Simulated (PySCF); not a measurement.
A survey of $^{29}$Si NMR shifts

PySCF calculation with geometry: GFN2-xTB and shieldings: GIAO PBE0/pcSseg-1; non-relativistic Hamiltonian, rapidly exchanging positions averaged, one computed conformer, isolated molecule.

Shieldings were converted by a linear fit to measured shifts: $^{29}$Si: δ = 279.94 − 0.822σ (rms 8.9 ppm, 72 shifts, 25.8 ppm with the 6 outliers that the fit left out vs TMS, solution or neat liquid). Occasional misses reach two or three times the rms, and more in compound classes unlike the fitted ones.

Problem. Give the $^{29}$Si shifts of `O=C/C=C\[Si@H](P)CC[SiH3]`, `C=N[SiH2][SiH2]/C=C/C#N`, `C[SiH2]C([SiH3])(C#N)C#N`, `C#C[Si@]1(F)C=C(CF)[SiH2]1`, `C[Si@@H](S[SiH3])C(C)(C)C`, `CC#C[SiH2][Si@@H](N)C#N`, `CN1C[Si@@H](Cl)C[Si@H]1N[SiH3]`.

Solution. 
```json
{"compound": "[O:1]=[CH:2]/[CH:3]=[CH:4]\\[Si@H:5]([PH2:6])[CH2:7][CH2:8][SiH3:9]", "environment": "Si5: silicon bonded to 2 C, P, H", "δ (ppm)": "-31.2"}
{"compound": "[O:1]=[CH:2]/[CH:3]=[CH:4]\\[Si@H:5]([PH2:6])[CH2:7][CH2:8][SiH3:9]", "environment": "Si9: silicon bonded to C, 3 H", "δ (ppm)": "-60.9"}
{"compound": "[CH2:1]=[N:2][SiH2:3][SiH2:4]/[CH:5]=[CH:6]/[C:7]#[N:8]", "environment": "Si3: silicon bonded to N, Si, 2 H", "δ (ppm)": "-56.8"}
{"compound": "[CH2:1]=[N:2][SiH2:3][SiH2:4]/[CH:5]=[CH:6]/[C:7]#[N:8]", "environment": "Si4: silicon bonded to C, Si, 2 H", "δ (ppm)": "-71.3"}
{"compound": "[CH3:1][SiH2:2][C:3]([SiH3:4])([C:5]#[N:6])[C:7]#[N:8]", "environment": "Si2: silicon bonded to 2 C, 2 H", "δ (ppm)": "-27.0"}
{"compound": "[CH3:1][SiH2:2][C:3]([SiH3:4])([C:5]#[N:6])[C:7]#[N:8]", "environment": "Si4: silicon bonded to C, 3 H", "δ (ppm)": "-51.3"}
{"compound": "[CH:1]#[C:2][Si@:3]1([F:4])[CH:5]=[C:6]([CH2:7][F:8])[SiH2:9]1", "environment": "Si3: silicon bonded to 2 C, F, Si, in a 4-membered ring", "δ (ppm)": "-15.1"}
{"compound": "[CH:1]#[C:2][Si@:3]1([F:4])[CH:5]=[C:6]([CH2:7][F:8])[SiH2:9]1", "environment": "Si9: silicon bonded to C, Si, 2 H, in a 4-membered ring", "δ (ppm)": "-35.2"}
{"compound": "[CH3:1][Si@@H:2]([S:3][SiH3:4])[C:5]([CH3:6])([CH3:7])[CH3:8]", "environment": "Si2: silicon bonded to 2 C, S, H", "δ (ppm)": "3.9"}
{"compound": "[CH3:1][Si@@H:2]([S:3][SiH3:4])[C:5]([CH3:6])([CH3:7])[CH3:8]", "environment": "Si4: silicon bonded to S, 3 H", "δ (ppm)": "-56.4"}
{"compound": "[CH3:1][C:2]#[C:3][SiH2:4][Si@@H:5]([NH2:6])[C:7]#[N:8]", "environment": "Si5: silicon bonded to C, N, Si, H", "δ (ppm)": "-61.9"}
{"compound": "[CH3:1][C:2]#[C:3][SiH2:4][Si@@H:5]([NH2:6])[C:7]#[N:8]", "environment": "Si4: silicon bonded to C, Si, 2 H", "δ (ppm)": "-89.3"}
{"compound": "[CH3:1][N:2]1[CH2:3][Si@@H:4]([Cl:5])[CH2:6][Si@H:7]1[NH:8][SiH3:9]", "environment": "Si4: silicon bonded to 2 C, Cl, H, in a 5-membered ring", "δ (ppm)": "4.1"}
{"compound": "[CH3:1][N:2]1[CH2:3][Si@@H:4]([Cl:5])[CH2:6][Si@H:7]1[NH:8][SiH3:9]", "environment": "Si7: silicon bonded to C, 2 N, H, in a 5-membered ring", "δ (ppm)": "-13.3"}
{"compound": "[CH3:1][N:2]1[CH2:3][Si@@H:4]([Cl:5])[CH2:6][Si@H:7]1[NH:8][SiH3:9]", "environment": "Si9: silicon bonded to N, 3 H", "δ (ppm)": "-57.8"}
```

Time and hardware: 7 timed runs behind this (PBE0/pcSseg-1 NMR shielding; inputs of 15 to 24 atoms) needed 32 s to 2.6 min of wall time each (median 70 s), on one thread of various Arm Neoverse and Intel Xeon processors. The hosts were shared, so the times are rough.
